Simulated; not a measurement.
`C[O][In]([NH2])[SH]` and `C[O][In]([F])[SH]` differ in one atom or group.

PBE0-D4/def2-TZVP geometries, multiplicity 1. Each molecule was computed in one conformer, which needn't be the lowest.

Elements past krypton have def2 core potentials.

```tsv
property	`C[O][In]([NH2])[SH]`
HOMO–LUMO gap (ωB97M-V/def2-TZVPP) / eV	10.11
LUMO energy (PBE0/def2-TZVPP) / eV	-1.35
LUMO energy (B3LYP/def2-TZVPP) / eV	-1.67
HOMO–LUMO gap (B3LYP/def2-TZVPP) / eV	5.47
LUMO energy (PBE/def2-TZVPP) / eV	-2.22
HOMO–LUMO gap (PBE/def2-TZVPP) / eV	3.68
```

What does the change do to each property? (Estimate.)

Computed: 
```json
{"property": "HOMO–LUMO gap (ωB97M-V/def2-TZVPP) / eV", "`C[O][In]([F])[SH]`": "9.96", "shift": "-0.15"}
{"property": "LUMO energy (PBE0/def2-TZVPP) / eV", "`C[O][In]([F])[SH]`": "-2.14", "shift": "-0.79"}
{"property": "LUMO energy (B3LYP/def2-TZVPP) / eV", "`C[O][In]([F])[SH]`": "-2.47", "shift": "-0.80"}
{"property": "HOMO–LUMO gap (B3LYP/def2-TZVPP) / eV", "`C[O][In]([F])[SH]`": "5.16", "shift": "-0.31"}
{"property": "LUMO energy (PBE/def2-TZVPP) / eV", "`C[O][In]([F])[SH]`": "-3.03", "shift": "-0.81"}
{"property": "HOMO–LUMO gap (PBE/def2-TZVPP) / eV", "`C[O][In]([F])[SH]`": "3.36", "shift": "-0.32"}
```

With PBE0 the HOMO falls by 0.48 eV and the LUMO falls by 0.79 eV, so the gap narrows by about 0.31 eV. PBE moves the HOMO by -0.49 eV and ωB97M-V by -0.49 eV.

B3LYP here is the variant with VWN-RPA as its local correlation; programs differ in this.

Positive LUMOs are unbound, so they and the gaps depend on the basis.

Wall-clock times of runs on species here (9 to 11 atoms): PBE0-D4/def2-TZVPP single point (2 runs), 2.5 to 8.5 s each; B97M-V/def2-TZVPP single point (2 runs), 7 to 19 s each; wB97M-V/def2-TZVPP single point (2 runs), 8 to 27 s each; PBE0-D4/def2-TZVP relaxation (2 runs), 1.8 to 4 min each; PBE0-D4/def2-TZVP vibrational analysis (2 runs), 2 to 6.7 min each. They ran on 4 threads of Intel Xeon at 2.8 GHz (where recorded). Some hosts were shared with other jobs. The program was a development build.
